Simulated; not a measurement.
The gradient vanishes at this geometry of CH2AlN.

```xyz
5

C      0.3067     0.5261    -0.0475
Al     1.1817    -1.2853     0.1150
N     -0.9116     0.1015    -0.0086
H      0.4147     1.6172    -0.1458
H     -0.9914    -0.9595     0.0869
```
Charge 0, spin multiplicity 1.

Problem. A frequency calculation with PBE-D3(BJ)/def2-TZVP, restricted follows. What does it show?

Solution. Minimum. Vibrational wavenumbers (cm⁻¹): 252, 550, 580, 1115, 1131, 1326, 1516, 2800, 2996. The finite-difference Hessian keeps the D3 coordination weights fixed. Another start of this set ends 23.3 kcal/mol lower at this level (bonds 1 Al–N, 2 C–H, 1 C–N; C2v).
